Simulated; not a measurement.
**Nudged elastic band run: BClH6OSi**

Input:

```yaml
crystal:
  periodic: [false, false, false]
  atoms:
    - { symbol: B, position_ang: [-0.082574, -0.227347, 0.199596] }
    - { symbol: Cl, position_ang: [-0.662165, 0.033559, 1.927256] }
    - { symbol: H, position_ang: [0.801102, 0.529545, -0.121397] }
    - { symbol: H, position_ang: [-1.011231, -0.347335, -0.589036] }
    - { symbol: O, position_ang: [0.525563, -1.697058, 0.228724] }
    - { symbol: Si, position_ang: [-0.759054, -2.79223, -0.18361] }
    - { symbol: H, position_ang: [-0.230189, -4.120427, 0.271275] }
    - { symbol: H, position_ang: [-2.007964, -2.428599, 0.54305] }
    - { symbol: H, position_ang: [-0.864819, -2.735715, -1.666849] }
    - { symbol: H, position_ang: [0.951733, -1.837891, 1.109391] }
basis:
  gaussian: { orbitals: "6-31G*" }
hamiltonian:
  xc: lda
neb:
  order_check: false
  images: 9
  f_tol: 0.05
  max_iterations: 60
  final_atoms:
    - { symbol: B, position_ang: [0.12411633, -0.26170878, -0.65644235] }
    - { symbol: Cl, position_ang: [0.27799318, -1.09099263, 3.16651987] }
    - { symbol: H, position_ang: [0.6282333, 0.72533632, -0.17820896] }
    - { symbol: H, position_ang: [-0.11094982, -0.40245278, -1.83767743] }
    - { symbol: O, position_ang: [-0.19171101, -1.26599859, 0.19916902] }
    - { symbol: Si, position_ang: [-0.9065075, -2.77002134, -0.14123258] }
    - { symbol: H, position_ang: [0.06897701, -3.82345633, 0.27065909] }
    - { symbol: H, position_ang: [-2.1596995, -2.85197792, 0.66695247] }
    - { symbol: H, position_ang: [-1.18769791, -2.81930288, -1.61148941] }
    - { symbol: H, position_ang: [0.11764791, -1.06292307, 1.84015028] }
  initial_path:
    images:
      - { positions_ang: [[-0.082574, -0.227347, 0.199596], [-0.662165, 0.033559, 1.927256], [0.801102, 0.529545, -0.121397], [-1.011231, -0.347335, -0.589036], [0.525563, -1.697058, 0.228724], [-0.759054, -2.79223, -0.18361], [-0.230189, -4.120427, 0.271275], [-2.007964, -2.428599, 0.54305], [-0.864819, -2.735715, -1.666849], [0.951733, -1.837891, 1.109391]] }
      - { positions_ang: [[-0.05494032, -0.18483772, 0.1564497], [-0.54102285, 0.03405337, 1.97989216], [0.86377354, 0.41191143, -0.20857392], [-0.9975722, -0.27753783, -0.60385754], [0.430526, -1.68255983, 0.29512328], [-0.75126898, -2.81674011, -0.18493477], [-0.15407038, -4.1136422, 0.18489983], [-1.99917064, -2.58600032, 0.53694204], [-0.89532126, -2.70160772, -1.64873781], [0.7594691, -1.70653707, 1.21119702]] }
      - { positions_ang: [[-0.02730664, -0.14232844, 0.1133034], [-0.4198807, 0.03454773, 2.03252832], [0.92644509, 0.29427787, -0.29575085], [-0.98391341, -0.20774066, -0.61867908], [0.33548899, -1.66806167, 0.36152256], [-0.74348396, -2.84125022, -0.18625954], [-0.07795176, -4.10685739, 0.09852466], [-1.99037728, -2.74340165, 0.53083409], [-0.92582352, -2.66750043, -1.63062661], [0.56720519, -1.57518315, 1.31300305]] }
      - { positions_ang: [[0.00032704, -0.09981916, 0.0701571], [-0.29873855, 0.0350421, 2.08516447], [0.98911663, 0.1766443, -0.38292777], [-0.97025461, -0.13794348, -0.63350062], [0.24045199, -1.6535635, 0.42792184], [-0.73569894, -2.86576032, -0.18758431], [-0.00183314, -4.10007259, 0.0121495], [-1.98158393, -2.90080297, 0.52472613], [-0.95632578, -2.63339315, -1.61251542], [0.37494129, -1.44382922, 1.41480907]] }
      - { positions_ang: [[0.02796072, -0.05730988, 0.0270108], [-0.1775964, 0.03553647, 2.13780063], [1.05178817, 0.05901073, -0.47010469], [-0.95659581, -0.06814631, -0.64832215], [0.14541499, -1.63906533, 0.49432113], [-0.72791392, -2.89027043, -0.18890908], [0.07428548, -4.09328779, -0.07422567], [-1.97279057, -3.05820429, 0.51861818], [-0.98682804, -2.59928587, -1.59440423], [0.18267738, -1.3124753, 1.51661509]] }
      - { positions_ang: [[0.0555944, -0.0148006, -0.0161355], [-0.05645425, 0.03603084, 2.19043679], [1.11445971, -0.05862284, -0.55728161], [-0.94293702, 0.00165086, -0.66314369], [0.05037798, -1.62456716, 0.56072041], [-0.7201289, -2.91478054, -0.19023385], [0.1504041, -4.08650298, -0.16060084], [-1.96399721, -3.21560562, 0.51251022], [-1.0173303, -2.56517859, -1.57629304], [-0.00958652, -1.18112137, 1.61842111]] }
      - { positions_ang: [[0.06929879, -0.06418224, -0.14419687], [0.01043524, -0.18937386, 2.38565341], [1.01721443, 0.098169, -0.48146708], [-0.77653958, -0.07916987, -0.89805044], [0.00196019, -1.55285345, 0.48841013], [-0.75740462, -2.8858287, -0.1804336], [0.13411868, -4.03389365, -0.07434885], [-2.00313767, -3.14288008, 0.54339867], [-1.05140383, -2.61600345, -1.58333231], [0.01586037, -1.15748171, 1.66276695]] }
      - { positions_ang: [[0.08300318, -0.11356387, -0.27225824], [0.07732472, -0.41477855, 2.58087002], [0.91996915, 0.25496083, -0.40565255], [-0.61014214, -0.1599906, -1.13295719], [-0.04645761, -1.48113974, 0.41609985], [-0.79468034, -2.85687686, -0.17063334], [0.11783326, -3.98128432, 0.01190313], [-2.04227812, -3.07015454, 0.57428712], [-1.08547735, -2.6668283, -1.59037158], [0.04130725, -1.13384205, 1.70711278]] }
      - { positions_ang: [[0.09670756, -0.16294551, -0.40031961], [0.14421421, -0.64018325, 2.77608664], [0.82272387, 0.41175266, -0.32983802], [-0.4437447, -0.24081132, -1.36786393], [-0.09487541, -1.40942602, 0.34378957], [-0.83195606, -2.82792502, -0.16083309], [0.10154784, -3.92867499, 0.09815512], [-2.08141858, -2.997429, 0.60517557], [-1.11955087, -2.71765316, -1.59741086], [0.06675414, -1.11020239, 1.75145862]] }
      - { positions_ang: [[0.11041195, -0.21232714, -0.52838098], [0.21110369, -0.86558794, 2.97130325], [0.72547858, 0.56854449, -0.25402349], [-0.27734726, -0.32163205, -1.60277068], [-0.14329321, -1.33771231, 0.2714793], [-0.86923178, -2.79897318, -0.15103283], [0.08526242, -3.87606566, 0.1844071], [-2.12055904, -2.92470346, 0.63606402], [-1.15362439, -2.76847802, -1.60445013], [0.09220103, -1.08656273, 1.79580445]] }
      - { positions_ang: [[0.12411633, -0.26170878, -0.65644235], [0.27799318, -1.09099263, 3.16651987], [0.6282333, 0.72533632, -0.17820896], [-0.11094982, -0.40245278, -1.83767743], [-0.19171101, -1.26599859, 0.19916902], [-0.9065075, -2.77002134, -0.14123258], [0.06897701, -3.82345633, 0.27065909], [-2.1596995, -2.85197792, 0.66695247], [-1.18769791, -2.81930288, -1.61148941], [0.11764791, -1.06292307, 1.84015028]] }
```

Launched with:

```bash
$ dft run input.yaml --threads 1 --pin off --max-ram 2048MiB --backend cpu --events-out ev --progress --plain --runs-dir out
```

Output, in part (warnings, iteration lines, the closing report on the highest movable image, with atoms numbered from 0):

```
NEB end point (image 0): max|allowed force component| = 2.465e-2 eV/Å (the criterion of neb.relax_end_points is 1.000e-2)
NEB end point (image 10): max|allowed force component| = 8.387e-3 eV/Å (the criterion of neb.relax_end_points is 1.000e-2)
NEB iter   1: max|band force component| = 1.262e1 eV/Å  barrier→ = 4.5769 eV  barrier← = 4.3270 eV  Δτ_max = 0.2000 Å  (270 SCF iters)
NEB iter   2: max|band force component| = 4.336e0 eV/Å  barrier→ = 1.5727 eV  barrier← = 1.3228 eV  Δτ_max = 0.1954 Å  (271 SCF iters)
NEB iter   3: max|band force component| = 1.931e0 eV/Å  barrier→ = 1.0464 eV  barrier← = 0.7965 eV  Δτ_max = 0.1960 Å  (269 SCF iters)
NEB iter   4: max|band force component| = 2.218e0 eV/Å  barrier→ = 0.9866 eV  barrier← = 0.7367 eV  Δτ_max = 0.0991 Å  (261 SCF iters)
NEB iter   5: max|band force component| = 8.294e-1 eV/Å  barrier→ = 0.8937 eV  barrier← = 0.6439 eV  Δτ_max = 0.1201 Å  (246 SCF iters)
NEB iter   6: max|band force component| = 6.399e-1 eV/Å  barrier→ = 0.8211 eV  barrier← = 0.5712 eV  Δτ_max = 0.2000 Å  (248 SCF iters)
NEB iter   7: max|band force component| = 6.278e-1 eV/Å  barrier→ = 0.6984 eV  barrier← = 0.4485 eV  Δτ_max = 0.2000 Å  (249 SCF iters)
NEB iter   8: max|band force component| = 6.543e-1 eV/Å  barrier→ = 0.8312 eV  barrier← = 0.5813 eV  Δτ_max = 0.1007 Å  (252 SCF iters)
NEB iter   9: max|band force component| = 5.126e-1 eV/Å  barrier→ = 0.8595 eV  barrier← = 0.6096 eV  Δτ_max = 0.1010 Å  (241 SCF iters)
NEB iter  10: max|band force component| = 8.196e-1 eV/Å  barrier→ = 0.7932 eV  barrier← = 0.5434 eV  Δτ_max = 0.0502 Å  (250 SCF iters)
NEB iter  11: max|band force component| = 5.360e-1 eV/Å  barrier→ = 0.7125 eV  barrier← = 0.4626 eV  Δτ_max = 0.0500 Å  (245 SCF iters)
NEB iter  12: max|band force component| = 5.640e-1 eV/Å  barrier→ = 0.6616 eV  barrier← = 0.4118 eV  CI = image 3  Δτ_max = 0.1013 Å  (242 SCF iters)
NEB iter  13: max|band force component| = 6.816e-1 eV/Å  barrier→ = 0.7624 eV  barrier← = 0.5125 eV  CI = image 3  Δτ_max = 0.0499 Å  (245 SCF iters)
NEB iter  14: max|band force component| = 4.356e-1 eV/Å  barrier→ = 0.7545 eV  barrier← = 0.5046 eV  CI = image 3  Δτ_max = 0.0817 Å  (248 SCF iters)
NEB iter  15: max|band force component| = 3.248e-1 eV/Å  barrier→ = 0.7494 eV  barrier← = 0.4995 eV  CI = image 3  Δτ_max = 0.0786 Å  (242 SCF iters)
NEB iter  16: max|band force component| = 2.130e-1 eV/Å  barrier→ = 0.7342 eV  barrier← = 0.4843 eV  CI = image 3  Δτ_max = 0.1002 Å  (242 SCF iters)
NEB iter  17: max|band force component| = 1.205e-1 eV/Å  barrier→ = 0.7205 eV  barrier← = 0.4707 eV  CI = image 3  Δτ_max = 0.1000 Å  (240 SCF iters)
NEB iter  18: max|band force component| = 2.318e-1 eV/Å  barrier→ = 0.7185 eV  barrier← = 0.4686 eV  CI = image 3  Δτ_max = 0.0502 Å  (241 SCF iters)
NEB iter  19: max|band force component| = 4.182e-1 eV/Å  barrier→ = 0.7172 eV  barrier← = 0.4674 eV  CI = image 3  Δτ_max = 0.0250 Å  (244 SCF iters)
NEB iter  20: max|band force component| = 6.434e-2 eV/Å  barrier→ = 0.7159 eV  barrier← = 0.4660 eV  CI = image 3  Δτ_max = 0.0500 Å  (241 SCF iters)
NEB iter  21: max|band force component| = 4.537e-2 eV/Å  barrier→ = 0.7153 eV  barrier← = 0.4655 eV  CI = image 3  Δτ_max = 0.0000 Å  (469 SCF iters)
Total energy: -23125.14598444 eV, -849.8334401413 hartree
Atom 0 at     0.034202    -0.314381    -0.016532 Å, force    -0.002734    -0.011324     0.007396 eV/Å
Atom 1 at    -0.159158    -0.030088     2.143894 Å, force    -0.004990     0.010055     0.012448 eV/Å
Atom 2 at     0.960010     0.414342    -0.260531 Å, force    -0.001692    -0.001939    -0.005457 eV/Å
Atom 3 at    -1.079867    -0.110204    -0.447291 Å, force    -0.000853    -0.006093    -0.002341 eV/Å
Atom 4 at     0.387036    -1.717242     0.225575 Å, force     0.027225     0.034224     0.028203 eV/Å
Atom 5 at    -0.721617    -2.894672    -0.270361 Å, force    -0.019344    -0.021120    -0.017874 eV/Å
Atom 6 at    -0.132754    -4.213110     0.120140 Å, force    -0.005132     0.001557     0.007050 eV/Å
Atom 7 at    -2.036374    -2.673584     0.417764 Å, force     0.002817     0.000510    -0.003728 eV/Å
Atom 8 at    -0.882639    -2.806124    -1.754968 Å, force    -0.002371     0.005891     0.001052 eV/Å
Atom 9 at     0.291562    -1.278434     1.560711 Å, force     0.007073    -0.011760    -0.026749 eV/Å
Dipole moment:    -0.116932    -0.423291    -0.064251 e Å
```

It converged. A vibrational analysis at the climbing image gives one clearly imaginary mode, 669i cm⁻¹: a first-order saddle point. The orbitals stay closed-shell, which can raise the energy where a bond breaks towards radicals; this wasn't checked here.

Final band (atoms are numbered from 1 in the order of the input):

```tsv
image	path coordinate (Å)	energy (kcal/mol)	B1–Cl2 (Å)	O5–H10 (Å)	Cl2–H10 (Å)
0	0.00	0.0	1.84	0.99	2.60
1	0.53	0.5	1.84	0.99	2.42
2	1.06	4.0	1.91	1.03	1.97
3	1.59	16.5	2.19	1.41	1.45
4	2.05	12.2	2.60	1.81	1.33
5	2.51	10.4	3.00	1.91	1.32
6	2.97	9.2	3.26	1.83	1.32
7	3.43	7.9	3.46	1.75	1.33
8	3.90	6.7	3.63	1.70	1.33
9	4.36	5.9	3.76	1.68	1.33
10	4.82	5.8	3.91	1.68	1.34
```

The run took 2.7 min on 1 thread of Intel(R) Xeon(R) 6975P-C (Granite Rapids), on a shared host, peak memory 0.13 GiB.
